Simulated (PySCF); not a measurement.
CH5FO3Si, SMILES O[Si](OC)(O)F.

Geometry: r2SCAN-D4/def2-SVP. The structure was generated by enumeration, and PubChem lists no compound with its InChIKey, so it may never have been made. One conformer was computed; it need not be the lowest.

Two levels are set side by side: PBE/def2-TZVP (PySCF) and r2SCAN/def2-TZVP (PySCF). Same geometry, gas phase. Differences are taken from unrounded values.

```csv
quantity,r2SCAN
orbital gap (eV),7.57
highest occupied level (eV),-7.37
lowest empty level (eV),0.20
dipole moment (D),0.37
mean polarisability (bohr³),44.3
```

What does PBE give, and how far is it from r2SCAN? (Estimate from the structure and the level; the computed values follow.)


```csv
quantity,PBE,PBE minus r2SCAN
orbital gap (eV),6.53,-1.05
highest occupied level (eV),-7.01,0.36
lowest empty level (eV),-0.48,-0.69
dipole moment (D),0.34,-0.02
mean polarisability (bohr³),46.1,1.8
```

Rough cost on one machine, each run with all the roots and properties that it gave: r2SCAN against PBE about 4 times.
